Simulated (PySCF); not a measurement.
This script is equivalent to a calculation on Np⁶³⁺ (neptunium, charge +63).

```python
from pyscf import gto, scf, dft, mp, cc
mol = gto.M(atom="Np 0 0 0", charge=63, spin=0, symmetry="D2h",
            basis=gto.etbs([(0, 18, 10, 2.5), (1, 14, 14, 2.5), (2, 7, 24, 2.5), (3, 4, 60, 2.7), (4, 4, 89, 2.7)]),
            nucmod="G")
mf = scf.UHF(mol).sfx2c1e()
mf.irrep_nelec = {'Ag': (6, 6), 'B1g': (1, 1), 'B2g': (1, 1), 'B3g': (1, 1), 'B1u': (2, 2), 'B2u': (2, 2), 'B3u': (2, 2)}
mf.kernel()
```

What total energy does it give?

-25319.38985 hartree (calculated).

Which occupied shell lies highest, and where?

4s, at -4651.7 eV.

Spin-orbit coupling, which splits the p, d and f shells strongly at this Z, is absent.
